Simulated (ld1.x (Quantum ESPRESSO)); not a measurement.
## Transferability test, PAW potential for rubidium (Rb)

ld1.x (Quantum ESPRESSO) 7.5 input, shortened:

```
&input
   title='Rb', zed=37., rel=0, dft='PBE', iswitch=3,
   config='[Kr] 4d-2 4f-2 5s1 5p0'
 /
 &inputp
   pseudotype=3, lpaw=.true., tm=.true., lloc=-2, rcloc=2.20,
   nlcc=.false.,
   which_augfun='BESSEL', rmatch_augfun=2.05
 /
6
4S  1  0   2.00   0.00  1.95  2.35  0.0
5S  2  0   1.00   0.00  1.95  2.35  0.0
4P  2  1   6.00   0.00  2.80  3.15  0.0
5P  3  1   0.00   0.00  2.80  3.15  0.0
4D  3  2  -2.00  -0.10  2.65  2.95  0.0
4F  4  3  -2.00  -0.10  2.35  2.80  0.0
 &test
   configts(1)='4s2 4p6 5s1 5p0'
 /
```

Energies are relative to the spin-unpolarised reference configuration 4s2 4p6 5s1 5p0; without spin polarisation the order of configurations can differ from experiment. Not all tests gave a result: test run stopped at test 4 of 5 (negative rho).

```
valence configuration  charge  ΔE all-electron (eV)  error AE − PS (meV)
      4s2 4p6 5s0 5p0      +1                 4.085                 +0.1
    4s2 4p6 5s0.5 5p0    +0.5                 1.554                  0.0
      4s2 4p6 5s0 5p1       0                 1.452                 +0.5
```

Time and hardware: the run behind this needed 0.94 s of wall time on one thread (processor not recorded).
